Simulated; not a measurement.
Ideal-gas functions of `ClC1=CO[SiH2]1` at 400 K and 1 bar, from a frequency run at PBE0-D4/def2-TZVP.

Molar mass 106.58 g/mol, point group Cs (symmetry number 1), electronic degeneracy 1, moments of inertia 59.377, 253.194, 306.587 u Å². Harmonic wavenumbers (cm⁻¹, unscaled): 229, 250, 296, 468, 601, 617, 669, 733, 783, 926, 968, 1096, 1124, 1263, 1608, 2253, 2264, 3197.

Use S(trans) = R[1.5 ln M + 2.5 ln T − 1.1517]; rotational temperatures θ = 24.2544 K / I; S(rot) = R[ln(√π/σ · √(T³/θAθBθC)) + 1.5]; for each mode x = 1.438777 ν̃/T, S = R[x/(eˣ − 1) − ln(1 − e⁻ˣ)] and H = RT x/(eˣ − 1); 1 cm⁻¹ = 0.0119627 kJ/mol; R = 8.31446 J/(mol·K).

Problem. By hand: the entropy, in J/(mol·K).

Solution. Translation 173.2. Rotation: θ = 0.4085, 0.0958, 0.0791 K, giving 116.0. Vibration, mode by mode: 10.16, 9.47, 8.18, 4.90, 3.36, 3.21, 2.77, 2.31, 2.00, 1.33, 1.18, 0.81, 0.75, 0.50, 0.17, 0.02, 0.02, 0.00, in all 51.1. Electronic 0.0. Sum 340.3 J/(mol·K).

Problem. By hand: H − E and G − E in kJ/mol, counted from the electronic energy.

Solution. Zero-point energy ½ × 19345 × 0.0119627 = 115.7; thermal vibration 12.8; translation, rotation and pV give 4 RT = 13.3. H − E = 141.8 kJ/mol, and G − E = 141.8 − 400 × 340.3/1000 = 5.7 kJ/mol.

Vibration gives 15 % of the entropy.

Wall-clock times of runs on this molecule (8 atoms): PBE0-D4/def2-TZVP relaxation, 47 s; PBE0-D4/def2-TZVP vibrational analysis, 3.1 min. They ran on 2 threads of Arm Neoverse V1. The hosts were shared, so the times are rough. The program was a development build.
